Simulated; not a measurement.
Species: U3+. Configuration: [Rn] 5f3. Calculated with a radial shooting solver on a logarithmic mesh with Libxc functionals: scalar-relativistic Kohn-Sham, BP86, spin-polarised, spherical densities, finite nucleus; open shells are filled with parallel spins first (spin-orbit coupling, left out, can overturn this in heavy ions); Fermi nuclear charge, rms radius 5.8571 fm.

Radial electron density D(r) = 4 pi r^2 rho(r):

```
   r/bohr * D(r) (the largest magnitude, 180, reaches the edge; | marks zero)
 0.001772 |             *
 0.002364 |                  *
 0.003178 |                        *
 0.004273 |                              *
 0.005745 |                                    *
 0.007662 |                                       *
   0.0103 |                                       *
  0.01385 |                                    *
  0.01847 |                                   *
  0.02483 |                                        *
  0.03339 |                                                  *
  0.04453 |                                                      *
  0.05987 |                                               *
   0.0805 |                                           *
   0.1082 |                                                   *
   0.1444 |                                               *
   0.1941 |                                *
   0.2609 |                                    *
    0.348 |                                 *
   0.4679 |                 *
   0.6291 |           *
    0.839 |        *
    1.128 |    *
    1.517 |  *
    2.039 | *
     2.72 *
    3.656 *
    4.916 *
```

D(r) has 4 maxima, at r = 0.00857, 0.0424, 0.118, 0.292 bohr, and minima at 0.0173, 0.0749, 0.209 bohr, inside which lie 1.85, 10.86, 30.08 electrons.

Timing: the calculation behind this needed 0.41 s on one thread (processor not recorded).
